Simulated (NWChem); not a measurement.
# Al2H6; SMILES of its parts [AlH3].[AlH3]

```xyz
8

Al     1.2993     0.0000    -0.0429
Al    -1.2993     0.0000    -0.0429
H      0.0000     1.1580    -0.0419
H      1.9891     0.0000     1.3757
H      1.9870     0.0000    -1.4623
H      0.0000    -1.1580    -0.0419
H     -1.9891     0.0000     1.3757
H     -1.9870     0.0000    -1.4623
```
Atoms are numbered in this order, from 1.

Results from NWChem. Pople sets run with spherical d functions. Structure relaxed at the PBE0-D3(BJ)/def2-TZVP level. GIAO values for the isolated, static molecule; σ is the absolute isotropic shielding.

Q: Order these runs by computing time, cheapest first, and give rough ratios: Hartree-Fock/pcSseg-2; Hartree-Fock/def2-SVP; Hartree-Fock/6-311G**.

A: Hartree-Fock/def2-SVP (1), Hartree-Fock/6-311G** (4), Hartree-Fock/pcSseg-2 (20). Ratios are rough, from one shared machine; the cheapest took about 9 core-seconds (a rough figure). What differs between the cheapest and the dearest: σ Al1 (ppm) 498.1 → 468.0; σ H3 (ppm) 29.52 → 29.45; σ H4 (ppm) 27.71 → 27.68.
